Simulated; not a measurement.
Consider the ligand exchange at a Ge–S bond: `N[SiH2][S][GeH3]` + `OC(O)F` → `OC(F)[O][GeH3]` + `N[SiH2]S`.

Gas-phase electronic energies from the program, PBE0-D4/def2-TZVP geometries. CCSD(T)/CBS is the MP2 limit (def2-TZVPP, def2-QZVPP) plus CCSD(T) − MP2 in def2-TZVPP, frozen cores. DFT in def2-TZVPP. B3LYP here is the variant with VWN-RPA as its local correlation; programs differ in this. For Ge outer-core shells are correlated without core-valence functions, which leaves a few kJ/mol of doubt a bond. Scalar relativity is left out up to krypton. One conformer a species, not always the lowest.

`N[SiH2][S][GeH3]`:

```xyz
11

N    -1.846    0.244   -1.772
Si   -0.723    0.472   -0.505
S    -0.058   -1.374    0.366
Ge    1.692   -0.543    1.456
H    -1.569   -0.227   -2.619
H    -2.811    0.057   -1.553
H     0.476    1.178   -1.029
H    -1.391    1.294    0.534
H     1.296    0.781    2.133
H     2.083   -1.588    2.508
H     2.852   -0.295    0.480
```

`OC(O)F`:

```xyz
7

O     1.139    0.212   -0.299
C    -0.023   -0.337    0.205
O    -1.148    0.343   -0.173
F     0.135   -0.293    1.554
H     1.085    0.186   -1.259
H    -0.169   -1.382   -0.088
H    -1.019    1.271    0.060
```

`OC(F)[O][GeH3]`:

```xyz
10

O     0.138   -1.184    0.944
C     0.661    0.094    1.003
F     1.929    0.053    0.428
O    -0.134    0.946    0.345
Ge   -0.904    0.426   -1.213
H     0.803   -1.807    1.254
H     0.816    0.444    2.030
H     0.117   -0.328   -2.070
H    -2.139   -0.422   -0.895
H    -1.288    1.777   -1.825
```

`N[SiH2]S`:

Cartesian coordinates in Å:
```
N 1.275 -0.181 0.624
Si -0.192 -0.353 -0.230
S -1.158 1.545 -0.529
H 2.151 -0.162 0.131
H 1.327 0.301 1.506
H -1.174 -1.194 0.500
H 0.170 -0.991 -1.520
H -2.399 1.035 -0.482
```

| level | ΔE (kJ/mol) | difference from CCSD(T)/CBS |
| --- | --- | --- |
| PBE-D4 | 25.8 | 5.2 |
| PBE0-D4 | 27.9 | 7.3 |
| B3LYP-D4 | 16.3 | -4.3 |
| ωB97X-V | 14.6 | -6.0 |
| ωB97M-V | 17.4 | -3.2 |
| B2PLYP | 14.6 | -6.0 |
| PBE | 24.2 | 3.6 |
| r2SCAN | 19.4 | -1.2 |
| PBE0 | 26.4 | 5.8 |
| MP2/def2-TZVPP | 20.6 | 0.0 |
| SCS-MP2/def2-TZVPP | 14.9 | -5.7 |
| HF/def2-QZVPP | 9.0 | -11.6 |
| MP2/def2-QZVPP | 22.2 | 1.6 |
| SCS-MP2/def2-QZVPP | 16.5 | -4.1 |
| HF/CBS(def2) | 8.8 | -11.8 |
| MP2/CBS(def2) | 24.1 | 3.5 |
| CCSD(T)/CBS | 20.6 | 0 |

Largest T1 diagnostic among the species: 0.012.

In def2-TZVPP, CCSD(T) changes the Hartree–Fock value by +7.2 kJ/mol (the triples alone add +1.4 kJ/mol) and MP2 changes it by +10.6 kJ/mol.

CCSD(T)/CBS has its own doubt, a few kJ/mol and more with outer-core shells, so smaller differences from it don't rank the levels.

Wall-clock times of runs on species here (7 to 11 atoms): PBE-D4/def2-TZVPP single point (4 runs), 1.8 to 10 s each; B3LYP-D4/def2-TZVPP single point (4 runs), 2.6 to 15 s each; B97M-V/def2-TZVPP single point (3 runs), 7 to 20 s each; wB97M-V/def2-TZVPP single point (4 runs), 7.5 to 29 s each; PBE0-D4/def2-TZVP relaxation (4 runs), 15 s to 3.9 min each; CCSD(T)/def2-TZVPP single point (4 runs), 33 s to 4.8 min each. They ran on 2 to 4 threads of Arm Neoverse V1 (where recorded). Some hosts were shared, so the times are rough. The program was a development build.
